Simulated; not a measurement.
All-electron atom: the holmium ion Ho4+ in [Xe] 4f9.

Calculated with a radial shooting solver on a logarithmic mesh with Libxc functionals: scalar-relativistic Kohn-Sham, PBEsol, spin-polarised, spherical densities, finite nucleus; open shells are filled with parallel spins first (spin-orbit coupling, left out, can overturn this in heavy ions); Fermi nuclear charge, rms radius 5.2022 fm.

Energy parts (eV):
| part | energy |
|---|---|
| total | -343080.51 |
| kinetic | 370954.16 |
| electron-nucleus | -837473.23 |
| Hartree | 130634.26 |
| exchange-correlation | -7195.70 |

Orbitals (lengths in bohr, moments of r in powers of bohr; <r^-3> diverges for s and p1/2):
| orbital | occ. | eigenvalue (eV) | <r^-3> |
|---|---|---|---|
| 1s down | 1 | -55518.73 | - |
| 1s up | 1 | -55518.73 | - |
| 2s up | 1 | -9332.751 | - |
| 2s down | 1 | -9332.678 | - |
| 2p up | 3 | -8276.224 | 13540 |
| 2p down | 3 | -8276.172 | 13540 |
| 3s up | 1 | -2129.127 | - |
| 3s down | 1 | -2126.813 | - |
| 3p up | 3 | -1806.189 | 2895 |
| 3p down | 3 | -1803.883 | 2900 |
| 3d up | 5 | -1395.568 | 385.9 |
| 3d down | 5 | -1393.796 | 386.7 |
| 4s up | 1 | -466.4244 | - |
| 4s down | 1 | -461.6089 | - |
| 4p up | 3 | -359.7740 | 658.1 |
| 4p down | 3 | -355.0375 | 656.6 |
| 4d up | 5 | -215.5836 | 74.11 |
| 4d down | 5 | -210.9435 | 73.78 |
| 5s up | 1 | -98.2469 | - |
| 5s down | 1 | -96.0903 | - |
| 5p up | 3 | -71.1775 | 100.2 |
| 5p down | 3 | -69.5927 | 96.07 |
| 4f up | 7 | -57.4762 | 11.20 |
| 4f down | 2 | -53.2342 | 10.93 |
| 5d up | 0 | -38.3030 | 7.015 |
| 5d down | 0 | -37.5440 | 6.620 |
| 6s up | 0 | -33.1166 | - |
| 6s down | 0 | -32.7616 | - |

The highest occupied level is 4f down at -53.234 eV. The density falls to 0.001 e/bohr^3 at r = 3.00 bohr. The electron density at the nucleus is 8.462e+05 e/bohr^3 (large components only).

The run behind this took 0.24 s on one thread (processor not recorded).
